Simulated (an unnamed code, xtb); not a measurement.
# Relative energy of two isomers of C2H4BCl

Structure X: `BC(=C)Cl`, a singlet. Structure Y: `B/C=C/Cl`, a singlet. Both are isolated molecules in the gas phase, relaxed with PBE0-D3(BJ)/def2-SVP; the shapes shown needn't be the lowest conformers.

X (Å):

```csv
atom,x (Å),y (Å),z (Å)
C,-0.2104,0.3752,1.4297
C,-0.6173,-0.4824,2.3838
B,-1.2116,1.2069,0.5968
Cl,1.5002,0.5547,1.1229
H,-0.8434,1.9741,-0.2560
H,-2.3883,1.0624,0.8299
H,-1.6874,-0.5945,2.5755
H,0.0802,-1.0773,2.9813
```

Y (Å):

```yaml
atoms:
  - { symbol: C, position_ang: [-0.5493, 0.8124, 1.7227] }
  - { symbol: C, position_ang: [0.3103, -0.2113, 1.5623] }
  - { symbol: B, position_ang: [-1.9433, 0.7046, 1.0904] }
  - { symbol: Cl, position_ang: [1.9016, -0.2583, 2.1982] }
  - { symbol: H, position_ang: [-2.7551, 1.5924, 1.2019] }
  - { symbol: H, position_ang: [-2.2326, -0.2924, 0.4673] }
  - { symbol: H, position_ang: [-0.2140, 1.6807, 2.2998] }
  - { symbol: H, position_ang: [0.0509, -1.1135, 0.9994] }
```

Energies in hartree; the thermal terms are from PBE0-D3(BJ)/def2-SVP harmonic frequencies (ideal gas, rigid rotor, one conformer each, 298.15 K, 1 atm) and include the zero-point energy:

|  | X | Y |
| --- | --- | --- |
| E, CCSD(T)/def2-TZVP | −562.927048 | −562.930074 |
| zero-point energy | 0.053755 | 0.054236 |
| H(298 K) − E | 0.059651 | 0.060130 |
| G(298 K) − E | 0.025974 | 0.026583 |

Question: Work out ΔE, ΔE₀, ΔH and ΔG for X → Y in kJ/mol (1 Eh = 2625.50 kJ/mol) and the equilibrium ratio [Y]/[X].

Answer: 1. ΔE = −562.930074 − (−562.927048) = −0.003026 Eh = −7.94 kJ/mol.
2. ΔE₀ = ΔE + ΔZPE = −0.003026 + (+0.000481) Eh = −6.68 kJ/mol.
3. ΔH = ΔE + (+0.000479) Eh = −6.69 kJ/mol.
4. ΔG = ΔE + (+0.000609) Eh = −6.35 kJ/mol, so ΔS = (ΔH − ΔG)/T = −1.1 J/(mol K).
5. kT = 0.9442 mEh, so K = [Y]/[X] = exp(−ΔG/kT) = exp(+2.56) ≈ 13.

Structure Y is favoured at this temperature. An error of 4 kJ/mol in ΔG would change K by a factor of 5. Mirror images and further conformers aren't counted.

As drawn, both hold the same kinds of bond in the same numbers.

Other levels gave ΔE = −7.7 (GFN2-xTB); +1.9 (HF/STO-3G, GFN2-xTB geometries); −14.2 (r2SCAN-D4/def2-SVP, GFN2-xTB geometries); −13.2 (PBE0-D3(BJ)/def2-SVP); −7.0 (HF/def2-TZVP); −10.0 (MP2/def2-TZVP) kJ/mol. The correlated steps freeze 8 core orbitals. Programs: unnamed code, xtb 6.7.1.

Wall-clock times with 8 atoms in the input: unnamed code (10 runs), 0.22 s to 1.8 min each. They ran on 2 threads of Intel Xeon at 2.5 GHz (Skylake/Cascade Lake). Each time covers all that its run computed. The hosts were shared with other jobs. The unnamed code was a development build.
